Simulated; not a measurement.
Values are calculated unless marked as measured or tabulated.
All-electron atom: the iron ion Fe2+ in [Ne] 3p6 3d8 (not the ground configuration).

Code: a radial shooting solver on a logarithmic mesh with Libxc functionals. Model: non-relativistic Kohn-Sham, LDA (Slater exchange, VWN5 correlation), spin-unpolarised, spherical densities, point nucleus.

Energy parts (eV):
total: -34123.008
kinetic: 34082.320
electron-nucleus: -80803.347
Hartree: 14015.607
exchange-correlation: -1417.587

Orbitals (lengths in bohr, moments of r in powers of bohr; r(max) is where P^2 peaks; r(90%) holds 90 % of the orbital's charge):
orbital  occ.  eigenvalue (eV)   r(max)   <1/r>  r(90%)
1s          2        -6946.538  0.03902   25.48   0.106
2s          2        -826.8905   0.2255   5.458   0.419
2p          6        -718.2825   0.1807   5.420   0.387
3s          0        -112.5733   0.7075   1.728    1.23
3p          6         -80.5807   0.7137   1.607    1.32
3d          8         -28.2915   0.6982   1.272    1.78
4p          0         -14.5075    2.505  0.4471    4.31

The highest occupied level is 3d at -28.292 eV. The configuration is held as typed, so some empty levels lie below it. Summed over all electrons, <r^2> = 16.90 bohr^2, which gives a Langevin (diamagnetic) susceptibility term of -13.4 x 10^-6 cm^3/mol.

Cost: the calculation behind this needed 0.06 s of wall time on one thread (processor not recorded).
